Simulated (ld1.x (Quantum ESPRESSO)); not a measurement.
## PBE PAW dataset for oxygen, fully relativistic all-electron reference.

ld1.x (Quantum ESPRESSO) 7.5 was run on this input:

```
&input
   title='O', zed=8., rel=2, dft='PBE', iswitch=3,
   config='[He] 2s2 2p2 3d-2', rel_dist='average',
   nld=5, rlderiv=1.15, eminld=-6.0, emaxld=5.0, deld=0.02
 /
 &inputp
   pseudotype=3, lpaw=.true., tm=.true., lloc=-1, rcloc=0.80,
   nlcc=.true., new_core_ps=.true., rcore=0.75,
   which_augfun='PSQ', rmatch_augfun=0.75,
   file_pseudopw='O.UPF', file_wfcaegen='ae.wfc', file_wfcncgen='nc.wfc', file_beta='beta', file_chi='chi', file_wfcusgen='us.wfc'
 /
6
2S  1  0   2.00   0.00  0.85  1.00  0.0
2S  1  0   0.00  -3.05  0.85  1.00  0.0
2P  2  1   2.00   0.00  0.70  0.95  0.0
2P  2  1   0.00   0.80  0.70  0.95  0.0
3D  3  2  -2.00   0.15  0.95  1.05  0.0
3D  3  2  -2.00   0.90  0.95  1.05  0.0
 &test
   configts(1)='2s2 2p2'
 /
```

Command:

```bash
ld1.x < O.in > O.out
```

The program printed (shortened: banner, matrices, multipoles, cross overlaps and the repeated all-electron block are left out):

```
[... start of the log left out ...]

      Computing core charge for nlcc:

       r > 0.76 : true rho core
      Core charge pseudized with two Bessel functions
      Integrated core pseudo-charge :   0.13

     Fully relativistic calculation: |psi|^2

     Wfc 2S LC norm =  0.99989559 SC norm =  0.00009352 missing  0.00001089
     Speed at rcutus      1.436 a.u.,  v/c =  0.010481,  (v/c)^2 =  0.00010984

     Wfc 2P LC norm =  0.99990790 SC norm =  0.00009120 missing  0.00000090
     Speed at rcutus      1.763 a.u.,  v/c =  0.012864,  (v/c)^2 =  0.00016549

     Wfc 2P LC norm =  0.99990804 SC norm =  0.00007583 missing  0.00001613
     Speed at rcutus      1.764 a.u.,  v/c =  0.012872,  (v/c)^2 =  0.00016568
      Wfc-us  2S rcutus= 0.996  Estimated cut-off energy=    46.84 Ry
      Wfc-us  2S rcutus= 0.996  Estimated cut-off energy=    49.72 Ry
      Wfc-us  2P rcutus= 0.947  Estimated cut-off energy=    85.49 Ry
      Wfc-us  2P rcutus= 0.947  Estimated cut-off energy=    85.48 Ry
      Wfc-us  2P rcutus= 0.947  Estimated cut-off energy=   104.13 Ry
      Wfc-us  2P rcutus= 0.947  Estimated cut-off energy=   104.04 Ry
      Wfc-us  3D rcutus= 1.047  Estimated cut-off energy=    95.27 Ry
      Wfc-us  3D rcutus= 1.047  Estimated cut-off energy=    95.27 Ry
      Wfc-us  3D rcutus= 1.047  Estimated cut-off energy=    96.07 Ry
      Wfc-us  3D rcutus= 1.047  Estimated cut-off energy=    96.07 Ry

     Required augmentation: PSQ   radius:    0.750000

 %%%%%%%%%%%%%%%%%%%%%%%%%%%%%%%%%%%%%%%%%%%%%%%%%%%%%%%%%%%%%%%%%%%%%%%%%%%%%%
     Error in routine find_q (1):
     problem finding q
 %%%%%%%%%%%%%%%%%%%%%%%%%%%%%%%%%%%%%%%%%%%%%%%%%%%%%%%%%%%%%%%%%%%%%%%%%%%%%%

     stopping ...
```

The run stopped because no Bessel wave vectors were found for the pseudised augmentation function at its matching radius.

The run took about 0.11 s on one core of a shared server CPU.
